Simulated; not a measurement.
All-electron atom: Ca in [Ne] 3s2 3p5 4s2 4f1 (not the ground configuration). Method: non-relativistic Kohn-Sham, LDA (Slater exchange, Perdew-Zunger correlation), spin-polarised, spherical densities, point nucleus; open shells are filled with parallel spins first; computed with a radial shooting solver on a logarithmic mesh with Libxc functionals.

X-ray form factor f0, the Fourier transform of the density (f0(0) = 20):

| sin(theta)/lambda (1/angstrom) | f0 (electrons) |
|---|---|
| 0.05 | 18.305 |
| 0.1 | 16.872 |
| 0.15 | 15.267 |
| 0.2 | 13.865 |
| 0.25 | 12.646 |
| 0.3 | 11.544 |
| 0.4 | 9.674 |
| 0.5 | 8.322 |
| 0.6 | 7.404 |
| 0.8 | 6.185 |
| 1 | 5.155 |
| 1.25 | 3.962 |
| 1.5 | 3.006 |
| 2 | 1.893 |

The run behind this took 0.2 s (wall time) on one thread of Arm Neoverse N1. The host was shared with other jobs.
